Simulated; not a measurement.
Ionisation ladder of einsteinium, from Es66+ to Es87+. Each ion is in the ground configuration listed by NIST, and IE = E(next ion) - E(this ion). Calculated with a radial shooting solver on a logarithmic mesh with Libxc functionals: Dirac Kohn-Sham, PBE, spin-unpolarised, spherical densities, finite nucleus; open shells fill j = l - 1/2 first; Fermi nuclear charge, rms radius 5.85 fm (estimated from 0.836 A^(1/3) + 0.57 fm).

| species | configuration | E (hartree) | IE, Delta-SCF (eV) | -e(HOMO) (eV) | HOMO | <r> HOMO (bohr) | IE, NIST (eV) | kind | error (eV) |
|---|---|---|---|---|---|---|---|---|---|
| Es66+ | [Ar] 3d10 4s2 4p3 | -30118.9711 | 4711.5 | 4670.3 | 4p3/2 | 0.278 | 4700 | theory | +11.5 |
| Es67+ | [Ar] 3d10 4s2 4p2 | -29945.8249 | 5278.0 | 5232.1 | 4p1/2 | 0.251 | 5260 | theory | +18.0 |
| Es68+ | [Ar] 3d10 4s2 4p1 | -29751.8604 | 5370.0 | 5324.0 | 4p1/2 | 0.250 | 5350 | theory | +20.0 |
| Es69+ | [Ar] 3d10 4s2 | -29554.5176 | 5624.2 | 5579.2 | 4s1/2 | 0.255 | 5600 | theory | +24.2 |
| Es70+ | [Ar] 3d10 4s1 | -29347.8334 | 5714.5 | 5669.2 | 4s1/2 | 0.254 | 5690 | theory | +24.5 |
| Es71+ | [Ar] 3d10 | -29137.8287 | 8964.3 | 8871.0 | 3d5/2 | 0.124 | 8960 | theory | +4.3 |
| Es72+ | [Ar] 3d9 | -28808.3953 | 9152.0 | 9057.9 | 3d5/2 | 0.123 | 9140 | theory | +12.0 |
| Es73+ | [Ar] 3d8 | -28472.0650 | 9341.1 | 9246.3 | 3d5/2 | 0.123 | 9330 | theory | +11.1 |
| Es74+ | [Ar] 3d7 | -28128.7857 | 9531.6 | 9436.1 | 3d5/2 | 0.122 | 9530 | theory | +1.6 |
| Es75+ | [Ar] 3d6 | -27778.5062 | 9723.5 | 9627.3 | 3d5/2 | 0.121 | 9720 | theory | +3.5 |
| Es76+ | [Ar] 3d5 | -27421.1759 | 9916.7 | 9819.8 | 3d5/2 | 0.121 | 9910 | theory | +6.7 |
| Es77+ | [Ar] 3d4 | -27056.7457 | 10410.6 | 10309.1 | 3d3/2 | 0.115 | 10400 | theory | +10.6 |
| Es78+ | [Ar] 3d3 | -26674.1630 | 10614.6 | 10512.4 | 3d3/2 | 0.114 | 10590 | theory | +24.6 |
| Es79+ | [Ar] 3d2 | -26284.0831 | 10820.0 | 10717.1 | 3d3/2 | 0.114 | 10810 | theory | +10.0 |
| Es80+ | [Ar] 3d1 | -25886.4562 | 11026.6 | 10923.1 | 3d3/2 | 0.113 | 11010 | theory | +16.6 |
| Es81+ | [Ar] | -25481.2347 | 11594.9 | 11507.0 | 3p3/2 | 0.133 | 11570 | theory | +24.9 |
| Es82+ | [Ne] 3s2 3p5 | -25055.1292 | 11770.9 | 11682.9 | 3p3/2 | 0.132 | 11740 | theory | +30.9 |
| Es83+ | [Ne] 3s2 3p4 | -24622.5559 | 11947.1 | 11859.0 | 3p3/2 | 0.132 | 11930 | theory | +17.1 |
| Es84+ | [Ne] 3s2 3p3 | -24183.5063 | 12123.4 | 12035.3 | 3p3/2 | 0.131 | 12110 | theory | +13.4 |
| Es85+ | [Ne] 3s2 3p2 | -23737.9801 | 13870.3 | 13768.8 | 3p1/2 | 0.114 | 13810 | theory | +60.3 |
| Es86+ | [Ne] 3s2 3p1 | -23228.2561 | 14073.2 | 13971.8 | 3p1/2 | 0.114 | 14030 | theory | +43.2 |
| Es87+ | [Ne] 3s2 | -22711.0752 | 14517.6 | 14425.4 | 3s1/2 | 0.122 | 14460 | theory | +57.6 |

Reference values: NIST Atomic Spectra Database (exp. = measured, semi-emp. = semi-empirical, theory = theoretical value adopted there). The ionisation energy per charge of the ion left behind rises most, in proportion, at Es71+ ([Ar] 3d10), from 80.486 to 124.50 eV. Spin polarisation and multiplet splitting are left out, so open shells lie too high by an amount that depends on their filling.

Beside tabulated values, note that spin-unpolarised runs miss the spin-polarisation part of the exchange energy of open shells.

Run times: 23 timed runs behind this took 0.04 to 0.1 s of wall time each (median 0.07 s), on one thread (processor not recorded).
